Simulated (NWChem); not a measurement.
CH6AlFO; SMILES of its parts OC.[F][AlH2]

```xyz
10

Al     0.6759    -0.8047    -0.0089
H      1.3977    -0.3739    -1.3656
H      1.4796    -1.2267     1.2942
F     -0.8562    -1.5266    -0.1934
C     -0.0899     2.1474    -0.1421
O     -0.3028     0.8695     0.4489
H     -0.2283     2.1111    -1.2333
H      0.9443     2.4380     0.0780
H     -0.7712     2.8834     0.3072
H     -1.2140     0.5567     0.3220
```
Atoms are numbered in this order, from 1.

Level: PBE0/def2-SVP (NWChem), optimised geometry, unscaled harmonic frequencies. 

```tsv
frequency (cm⁻¹)	IR intensity (km/mol)
81	4.1
117	5.3
147	2.0
242	18.2
407	61.0
468	10.3
551	36.5
622	227.5
723	292.4
761	154.4
821	266.2
1088	22.0
1115	124.1
1181	1.2
1352	73.5
1467	3.3
1475	9.3
1482	14.2
1911	239.8
1942	185.5
3071	22.2
3177	9.8
3207	3.0
3775	158.6
```

```json
{
 "zero_point_energy": "44.6 kcal/mol",
 "thermal correction to the enthalpy at 298.15 K (with zero-point energy)": "49.4 kcal/mol",
 "heat capacity Cv": "21.7 cal/(mol K)",
 "entropy at 298.15 K and 1 atm (symmetry number 1)": "79.7 cal/(mol K)",
 "dipole_moment": "4.88 D"
}
```

Rigid rotor and harmonic oscillator; modes under 100 cm⁻¹ make the entropy uncertain.
